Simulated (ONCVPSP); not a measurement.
# What one change does to a pseudopotential (Fm, ONCV)

| Item | Value |
| --- | --- |
| Element | Fm |
| Generator | ONCVPSP 4.0.1 |
| Type | optimised norm-conserving Vanderbilt (ONCV) |
| Functional | LDA (Perdew-Zunger) |
| Relativity | scalar-relativistic |
| Frozen core | [Xe] 4f14 5d10 6s2 |
| Valence charge | 20 |
| Reference configuration | 5f12 6p6 7s0.5 (charge +1.5) |
| Partial waves | 7s: rc 2.75 bohr, ncon 4, nbas 8, qcut 1.8 1/bohr, 2 projectors, debl 4 Ha; 6p: rc 1.95 bohr, ncon 5, nbas 9, qcut 5.4 1/bohr, 2 projectors, debl 0.4 Ha; d scattering state at 0.21 Ha: rc 2.85 bohr, ncon 4, nbas 8, qcut 2.8 1/bohr, 2 projectors, debl 3.4 Ha; 5f: rc 1.25 bohr, ncon 4, nbas 9, qcut 11.7 1/bohr, 1 projector |
| Local potential | polynomial inside 1.20 bohr (lpopt 2, dvloc0 6 Ha) |
| Core correction | none |

In the p channel the program set the typed energies aside and used -1.320, 0.250 Ha. In the d channel the program set the typed energies aside and used 0.050, 3.450 Ha.

All-electron outer shells of the reference configuration (LDA (Perdew-Zunger), scalar-relativistic, ld1.x):

```json
{"shell": "6p", "level (eV)": "-35.91", "outermost node (bohr)": "0.76", "outermost maximum (bohr)": "1.39"}
{"shell": "5f", "level (eV)": "-15.89", "outermost node (bohr)": "0.37", "outermost maximum (bohr)": "0.82"}
{"shell": "7s", "level (eV)": "-12.91", "outermost node (bohr)": "1.49", "outermost maximum (bohr)": "2.91"}
```

Change: reference 5f12 6p6 7s2. In the p channel the program set the typed energies aside and used -0.923, 0.250 Ha. In the d channel the program set the typed energies aside and used 0.050, 3.450 Ha.

Cutoffs: the cutoffs (Ha) at which the residual kinetic energy of the hardest occupied pseudo-wave falls to 1 and 0.1 mHa per electron; they do not see the model core or the augmentation charge, which bear on the density cutoff. Errors are all-electron minus pseudo energies relative to the spin-unpolarised reference configuration.

**Question.** What does the change do?

**Answer.** The potential gets neither clearly harder nor softer (62 Ha and 78 Ha → 62 Ha and 78 Ha); the f channel sets the loose cutoff, while the largest relative change is in s, which becomes softer; the number of tests with a reliable result goes from 4 to 3; the range in which the d phases agree narrows (upper end 4.8 → 1.5); neither file shows a bound ghost.

```csv
quantity,base,changed
"cutoff, loose",62 Ha,62 Ha
"cutoff, tight",78 Ha,78 Ha
loose cutoff by channel,"s 5.8 Ha, p 15 Ha, f 62 Ha","s 3.9 Ha, p 15 Ha, f 62 Ha"
bound ghosts,none,none
GHOST(+) flags under 300 eV,"s at 17.8 eV, s at 140.2 eV","s at 26.2 eV, s at 147.9 eV, d at 160.6 eV"
tests with a reliable result,4 of 4,3 of 4
s: phases at 2.79 bohr within 0.05 rad from the reference energy up to (Ha; the scan ends near 5),0.4,0.7
p: phases at 1.98 bohr within 0.05 rad from the reference energy up to (Ha; the scan ends near 5),to the end of the scan,to the end of the scan
d: phases at 2.89 bohr within 0.05 rad from the reference energy up to (Ha; the scan ends near 5),4.8,1.5
f: phases at 1.27 bohr within 0.05 rad from the reference energy up to (Ha; the scan ends near 5),3.1,3.4
```

Time and hardware: of two timed runs behind this, the shorter took 6.6 s of wall time and the longer 8.7 s, on one thread (processor not recorded).
